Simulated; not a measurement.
C$_{2}$H$_{7}$O, doublet, at a GFN2-xTB geometry of the parent state (a state made from the parent by changing its charge; the spin is typed, not shown lowest); PBE/6-31G run with an electronic-structure code.

Here is a job for the program.
Input:
```yaml
crystal:
  periodic: [false, false, false]
  atoms:
    - {symbol: C, position_ang: [1.10967298, 0.54922356, 0.04860559]}
    - {symbol: O, position_ang: [0.03350020, -0.26768774, -0.47828916]}
    - {symbol: C, position_ang: [-1.16420259, -0.25473849, 0.33929896]}
    - {symbol: H, position_ang: [1.40258613, 0.23749568, 1.05185818]}
    - {symbol: H, position_ang: [0.76404907, 1.58231963, 0.06944989]}
    - {symbol: H, position_ang: [1.95603381, 0.47188039, -0.63243928]}
    - {symbol: H, position_ang: [0.34834441, -1.19130007, -0.56990702]}
    - {symbol: H, position_ang: [-1.90557419, -0.89344774, -0.13876942]}
    - {symbol: H, position_ang: [-1.53957651, 0.76783903, 0.36394651]}
    - {symbol: H, position_ang: [-0.96668669, -0.60019546, 1.35474718]}
basis:
  gaussian:
    orbitals: 6-31G
hamiltonian:
  xc: pbe
magnetization: {spin_polarized: true, initial_magnetization: 1}
```

Q: Write the output that the program gives for this input, abridged.

A: 
```
Functional definition: PBE
553 factors; integrals over basis functions are off by at most 2.2e-4 eV
mean field evaluation 1: about -4216.2328 eV, gradient 3.7e1 eV
mean field evaluation 2: about -4207.0916 eV, gradient 5.6e1 eV
mean field evaluation 4: about -4223.2883 eV, gradient 5.2e0 eV
mean field evaluation 8: about -4223.3618 eV, gradient 6.7e-2 eV
mean field -4223.36188640 eV, -155.2056866277 hartree, gradient 5.3e-5 eV, S^2 0.750949; 0 other end points of the search recorded, 0 dependent functions left out
reference -4223.36190638 eV, -155.2056873619 hartree; 14, 13 occupied and 27, 28 virtual orbitals, 553 factors
Total energy: -4223.36190638 eV, -155.2056873619 hartree
```
